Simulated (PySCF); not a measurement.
Cartesian coordinates in Å; atom numbers follow the order of the lines, from 1:
```xyz
23

C     3.221   -1.185    0.000
C     1.921   -0.518   -0.287
C     1.685    0.459   -1.176
C     0.227    0.842   -1.121
C     0.123    2.208   -0.674
N     0.070    3.290   -0.306
C    -0.329   -0.114   -0.083
N    -1.663   -0.181    0.213
C    -2.534    0.918   -0.130
C    -2.043   -0.944    1.378
C     0.690   -0.873    0.387
H     4.014   -0.763   -0.612
H     3.481   -1.059    1.051
H     3.149   -2.254   -0.200
H     2.386    0.956   -1.820
H    -0.269    0.741   -2.092
H    -2.381    1.211   -1.168
H    -2.375    1.798    0.505
H    -3.568    0.591   -0.020
H    -3.126   -1.056    1.394
H    -1.724   -0.465    2.312
H    -1.595   -1.935    1.322
H     0.635   -1.639    1.136
```

All values are calculated (PySCF): geometry from GFN2-xTB, GIAO PBE0/pcSseg-1 shieldings. Single conformer, one averaged value for each set of equivalent atoms, gas phase, non-relativistic Hamiltonian.

Referencing at the same level of theory: 13C and 1H against TMS; NH3 for 15N.

```
                  atoms  nucleus  count  Hirshfeld charge  δ (ppm)
                     C5      13C      1              0.09    120.0
                     C3      13C      1             -0.09    114.4
                     C1      13C      1             -0.11     18.6
                    H23       1H      1              0.04     5.06
                    C11      13C      1             -0.11    108.0
H17/H18/H19/H20/H21/H22       1H      6              0.05     2.97
                     N8      15N      1             -0.05     84.3
            H12/H13/H14       1H      3              0.05     2.08
                     C7      13C      1              0.06    161.1
                    H15       1H      1              0.05        ?
                     N6      15N      1             -0.23    299.6
                 C9/C10      13C      2             -0.06        ?
                     C2      13C      1              0.01        ?
                    H16       1H      1              0.07        ?
                     C4      13C      1             -0.01        ?
```

Complete the table.

Answers


- C2: 157.2 ppm, fully substituted alkene carbon; an sp2 carbon of a C=C bond
- C9/C10: 42.1 ppm, methyl carbon bonded to N; the inductive effect lowers its shielding
- C4: 39.5 ppm, allylic sp3 CH; a saturated carbon with 3 carbon neighbours and no heteroatom attached
- H15: 5.24 ppm, hydrogen on an alkene CH; attached to an sp2 carbon and in the plane of the double bond
- H16: 3.87 ppm, hydrogen on an allylic sp3 CH

Shifts are as computed. Against solution values, carbons near 30 ppm lie about +3 ppm off and those near 130 ppm about +5 ppm. Of 1211 compounds with measured shifts, 218 miss one by over three times the rms of a fit or turn the order of signals round; such compounds aren't used in these exercises. Experimental scales use liquid or dissolved standards, which lie at an offset from isolated NH3 (liquid NH3: subtract about 20 ppm). Unscaled 15N shifts of sp2 nitrogen come out 20 to 40 ppm too high even then.

Timing: the PBE0/pcSseg-1 NMR shielding run behind this (23 atoms in its input) took 60 s of wall time on one thread (processor not recorded).
